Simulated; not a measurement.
M(CO)(SH) with several metals: PBE0-D4/def2-SVP single points on relaxed structures, gas phase. Core potentials for Ag, Au, no spin–orbit coupling. Binding counts from free atoms in the multiplicity of their measured ground term, without zero-point energy. Names give formal oxidation states. The structures are stationary points that may keep the symmetry of their start.

```json
{"species": "Cu(CO)(SH) (CHCuOS)", "atoms": "5", "state": "singlet", "geometry": "r2SCAN-D4/def2-SVP", "HOMO (eV)": "-6.15", "LUMO (eV)": "-2.36", "gap (eV)": "3.79", "binding per atom (eV)": "3.91", "point group (within 0.1 Å)": "Cs"}
{"species": "Au(CO)(SH) (CHAuOS)", "atoms": "5", "state": "singlet", "geometry": "PBE-D4/def2-TZVP", "HOMO (eV)": "-6.66", "LUMO (eV)": "-2.32", "gap (eV)": "4.34", "binding per atom (eV)": "3.84", "point group (within 0.1 Å)": "–"}
```

Estimate the rows for Ag(CO)(SH) (CHAgOS) (singlet, B3LYP-D4/def2-TZVP geometry).


```
            species  atoms    state            geometry  HOMO (eV)  LUMO (eV)  gap (eV)  binding per atom (eV)  point group (within 0.1 Å)
Ag(CO)(SH) (CHAgOS)      5  singlet  B3LYP-D4/def2-TZVP      -6.10      -2.45      3.66                   3.68                           –
```

The gap (eV) runs from 3.66 (Ag(CO)(SH)) to 4.34 (Au(CO)(SH)).

Wall times with 5 atoms in the input, where recorded: PBE0-D4/def2-SVP single point (3 runs), 0.8 to 0.86 s each; PBE0-D4/def2-TZVP single point (3 runs), 1.2 to 2.3 s each; PBE-D4/def2-TZVP relaxation, 9 s; r2SCAN-D4/def2-SVP relaxation, 11 s; B3LYP-D4/def2-TZVP relaxation, 12 s. They ran on 4 threads of Arm Neoverse V2. This isn't a like-for-like benchmark. The hosts were shared, and the program was a development build.
